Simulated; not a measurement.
Values are calculated unless marked as measured or tabulated.
Species: Fr XXIII. Configuration: [Kr] 4d10 4f14 5s2 5p3. Code: a radial shooting solver on a logarithmic mesh with Libxc functionals. Model: Dirac Kohn-Sham, relativistic LDA (MacDonald-Vosko exchange, VWN5 correlation), spin-unpolarised, spherical densities, finite nucleus; open shells fill j = l - 1/2 first; Fermi nuclear charge, rms radius 5.6951 fm. Some entries of the table are withheld. Estimate them.

orbital,occ.,eigenvalue (hartree),<r> (bohr)
1s1/2,2,-3707.035,0.01488
2s1/2,2,-694.2439,0.06175
2p1/2,2,-669.7958,(1)
2p3/2,4,-564.4412,(2)
3s1/2,2,-185.6213,0.1604
3p1/2,2,-174.3827,0.1510
3p3/2,4,-150.4011,0.1681
3d3/2,4,(3),0.1453
3d5/2,6,(4),0.1505
4s1/2,2,-58.88992,0.3496
4p1/2,2,(5),0.3485
4p3/2,4,(6),0.3829
4d3/2,4,-39.54643,0.3810
4d5/2,6,-38.38089,0.3914
4f5/2,6,-27.62551,0.3829
4f7/2,8,-27.33026,0.3879
5s1/2,2,-25.23598,0.7011
5p1/2,2,-23.21679,0.7217
5p3/2,1,-21.51085,0.7761

Answer. 
(1) 2p1/2 <r> (bohr): 0.05033
(2) 2p3/2 <r> (bohr): 0.05982
(3) 3d3/2 eigenvalue (hartree): -132.0358
(4) 3d5/2 eigenvalue (hartree): -126.9966
(5) 4p1/2 eigenvalue (hartree): -53.87437
(6) 4p3/2 eigenvalue (hartree): -47.71805

Timing: the calculation behind this took 0.14 s on one thread (processor not recorded).
